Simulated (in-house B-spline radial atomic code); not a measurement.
Radial electron density of neutral flerovium, [Rn] 5f14 6d10 7s1 7p2 9d1. Computed with an all-electron radial atomic-structure program (B-spline basis): Dirac-Hartree-Fock, average of configuration, Fermi nucleus of rms radius 6.10357 fm.

Columns: r (bohr), 4πr²n(r) (electrons per bohr), bar.

```
0.000175    10.87 ##
0.000233    16.13 ###
0.000311    23.34 ####
0.000413    32.77 ######
 0.00055    45.25 #########
0.000731    61.14 ############
0.000973    81.05 ###############
 0.00129    104.6 ####################
 0.00172      132 #########################
 0.00229    160.6 ##############################
 0.00305    187.1 ###################################
 0.00405      206 #######################################
 0.00539    212.4 ########################################
 0.00718    203.9 ######################################
 0.00955    186.4 ###################################
  0.0127    174.8 #################################
  0.0169    185.2 ###################################
  0.0225    214.8 ########################################
  0.0299      232 ############################################
  0.0398    212.7 ########################################
  0.0529    192.8 ####################################
  0.0704    219.3 #########################################
  0.0937    233.9 ############################################
   0.125    182.6 ##################################
   0.166    170.7 ################################
   0.221    183.3 ##################################
   0.294    116.6 ######################
   0.391    77.07 ##############
    0.52    77.35 ###############
   0.691    52.15 ##########
    0.92    30.16 ######
    1.22     18.9 ####
    1.63    9.914 ##
    2.17    4.182 #
    2.88    1.578 
    3.83   0.5652 
     5.1   0.1632 
    6.79  0.03379 
    9.03 0.003682 
      12 0.004332 
      16  0.02144 
    21.3 0.003697 
    28.3   0.0194 
    37.6   0.0445 
    50.1  0.01132 
    66.6 0.0003942 
    88.6 1.254e-06 
     118 1.816e-10
```

On this grid the curve has 7 maxima, near 0.00539, 0.0299, 0.0937, 0.221, 0.52, 16, 37.6 bohr.

The 7s1/2 radial function P(r) = rR(r), positive near the nucleus, with its small component Q(r) (sign convention: Q ≈ (P' + κP/r)/2c):

```json
{"r (bohr)": "0.000175", "P": "0.02581", "Q": "-0.01014"}
{"r (bohr)": "0.000311", "P": "0.03667", "Q": "-0.0172"}
{"r (bohr)": "0.00055", "P": "0.04978", "Q": "-0.02543"}
{"r (bohr)": "0.000973", "P": "0.06459", "Q": "-0.03512"}
{"r (bohr)": "0.00172", "P": "0.07816", "Q": "-0.04571"}
{"r (bohr)": "0.00305", "P": "0.08278", "Q": "-0.05489"}
{"r (bohr)": "0.00539", "P": "0.06337", "Q": "-0.05717"}
{"r (bohr)": "0.00955", "P": "0.002105", "Q": "-0.04386"}
{"r (bohr)": "0.0169", "P": "-0.08824", "Q": "-0.00941"}
{"r (bohr)": "0.0299", "P": "-0.1005", "Q": "0.02799"}
{"r (bohr)": "0.0529", "P": "0.08056", "Q": "0.02019"}
{"r (bohr)": "0.0937", "P": "0.1106", "Q": "-0.02132"}
{"r (bohr)": "0.166", "P": "-0.2168", "Q": "0.001791"}
{"r (bohr)": "0.294", "P": "0.204", "Q": "0.008962"}
{"r (bohr)": "0.52", "P": "-0.08415", "Q": "-0.01081"}
{"r (bohr)": "0.92", "P": "-0.2522", "Q": "0.007278"}
{"r (bohr)": "1.63", "P": "0.7544", "Q": "0.0001289"}
{"r (bohr)": "2.88", "P": "0.502", "Q": "-0.002047"}
{"r (bohr)": "5.1", "P": "0.05867", "Q": "-0.0002712"}
```

The run behind this took 6.4 s of wall time on one thread (processor not recorded).
